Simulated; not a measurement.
Results of a calculation; reference values are marked as such.
Ionisation of Ra2+, [Rn], to Ra3+, [Hg] 6p5, under several functionals. Dirac Kohn-Sham, spin-unpolarised, spherical densities, finite nucleus; open shells are shared between the two j in proportion to 2j + 1; a radial shooting solver on a logarithmic mesh with Libxc functionals.

functional                                        E(Ra2+) (hartree)  Exc (hartree)  IE (eV)  -e(HOMO) (eV)  <r> HOMO (bohr)  IE error (eV)
Wu-Cohen GGA                                            -25036.6479      -439.7267   34.236         27.136            2.128         +3.236
B86b exchange with PBE correlation                      -25039.7761      -442.8783   34.192         27.113            2.131         +3.192
LDA (Slater exchange, Perdew-Zunger correlation)        -25025.3063      -428.2839   34.414         27.289            2.132         +3.414
LDA (Slater exchange, VWN5 correlation)                 -25025.3306      -428.3084   34.417         27.291            2.131         +3.417
BP86                                                    -25040.7659      -443.8771   34.299         27.209            2.129         +3.299
OLYP                                                    -25046.4479      -449.7756   34.177         27.063            2.124         +3.177
BLYP                                                    -25039.3600      -442.4480   33.981         26.893            2.140         +2.981

NIST Atomic Spectra Database: 31 eV (theoretical). Closest: BLYP. The Delta-SCF values span 0.44 eV, the total energies 21.14 hartree. The highest occupied level is 6p3/2. Spin polarisation and multiplet splitting are left out, so open shells lie too high by an amount that depends on their filling. Sharing an open shell by 2j + 1 raises it above the true ground level by a part of the spin-orbit splitting, which enters the differences from NIST.

Beside tabulated values, note that spin-unpolarised runs miss the spin-polarisation part of the exchange energy of open shells.

Time and hardware: 14 timed runs behind this took 0.18 to 0.19 s of wall time each (median 0.18 s), on one thread (processor not recorded).
